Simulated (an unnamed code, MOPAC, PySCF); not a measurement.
C40 fullerene with 10 fused pentagon pairs (ring spiral 1 2 4 7 9 11 13 15 17 19 20 22), neutral singlet in the gas phase. 

Z-matrix (Å, degrees):
```
C
C 1 1.4101
C 1 1.4248 2 117.04
C 3 1.3780 1 122.11 2 3.68
C 2 1.4248 1 117.04 3 -143.79
C 5 1.3780 2 122.11 1 3.68
C 6 1.4387 5 121.01 2 3.24
C 7 1.3911 6 118.51 5 -3.64
C 4 1.4387 3 121.01 1 3.23
C 9 1.3911 4 118.51 3 -3.64
C 7 1.4499 8 118.84 1 -133.20
C 11 1.3709 7 121.93 8 0.71
C 12 1.4429 11 120.99 7 -0.47
C 13 1.4146 12 118.10 11 -3.02
C 14 1.4052 13 117.30 12 141.47
C 13 1.4220 14 118.26 15 10.84
C 16 1.4052 13 123.33 14 1.89
C 17 1.4146 16 117.30 13 -12.98
C 18 1.4429 17 118.09 16 141.47
C 19 1.3709 18 120.99 17 -3.02
C 20 1.4499 19 121.93 18 -0.47
C 21 1.3911 20 118.84 19 0.71
C 21 1.4387 22 118.51 17 132.93
C 23 1.3780 21 121.01 22 -3.64
C 24 1.4248 23 122.11 21 3.24
C 25 1.4101 24 117.04 23 3.68
C 26 1.4248 25 117.04 24 -143.79
C 27 1.3780 26 122.11 25 3.68
C 28 1.4387 27 121.01 26 3.23
C 29 1.3911 28 118.51 27 -3.64
C 29 1.4499 30 118.84 25 -133.20
C 31 1.3709 29 121.93 30 0.71
C 32 1.4429 31 120.99 29 -0.47
C 33 1.4146 32 118.10 31 -3.02
C 34 1.4052 33 117.30 32 141.47
C 33 1.4220 34 118.26 35 10.84
C 36 1.4052 33 123.33 34 1.89
C 37 1.4146 36 117.30 33 -12.98
C 38 1.4429 37 118.09 36 141.47
C 39 1.3709 38 120.99 37 -3.02
```
Charge 0, spin multiplicity 1.

All levels are single points at this geometry (GFN2-xTB); Pople sets use spherical d functions. Orbital energies aren't observables, and empty levels follow the basis.

```
level                            HOMO (eV)  LUMO (eV)  gap (eV)  dipole (D)  vertical IE, Delta-SCF (eV)
-------------------------------  ---------  ---------  --------  ----------  ---------------------------
B3LYP-D3(BJ)/def2-SVP in unnamed     -5.95      -4.08      1.87        0.00                         7.35
PBE-D3(BJ)/def2-SVP in unnamed       -5.42      -4.59      0.83        0.00                         7.26
HF/STO-3G in PySCF                   -4.98       2.11      7.10        0.00                            –
AM1 in MOPAC                         -9.47      -3.48      5.99        0.00                            –
PM6 in MOPAC                         -9.50      -3.38      6.12        0.00                            –
PM7 in MOPAC                         -9.53      -3.52      6.01        0.00                            –
```

The unnamed code is a quantum-chemistry and plane-wave program.
